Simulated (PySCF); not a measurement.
## Nuclear repulsion and electron count by hand

System: Cl₂Co, quartet, at a GFN2-xTB geometry (such geometries of metal compounds can be far from the true shape). Level: B3LYP/6-31G* in PySCF. Sums are taken with unrounded values, so a last digit can differ.

Coordinates (Å):

```
atom        x        y         z
----  -------  -------  --------
Co1   0.00000  0.00000   0.00000
Cl2   0.00000  0.00000  -1.94700
Cl3   0.00000  0.00000   1.94700
```

Work out the nuclear repulsion energy and the numbers of alpha and beta electrons.

In atomic units each pair adds Z_i Z_j / r_ij, with r in bohr (1 bohr = 0.529177 Å).
| pair | r (Å) | r (bohr) | Z_i Z_j | term (Eh) |
|---|---|---|---|---|
| Co1-Cl2 | 1.9470 | 3.6793 | 459 | 124.7519 |
| Co1-Cl3 | 1.9470 | 3.6793 | 459 | 124.7519 |
| Cl2-Cl3 | 3.8940 | 7.3586 | 289 | 39.2737 |
The sum is 288.7775 Eh; PySCF gives 288.7775 Eh. The atomic numbers add up to 61, so at charge +0 there are 61 electrons; multiplicity 4 means 3 unpaired, so 32 alpha and 29 beta.
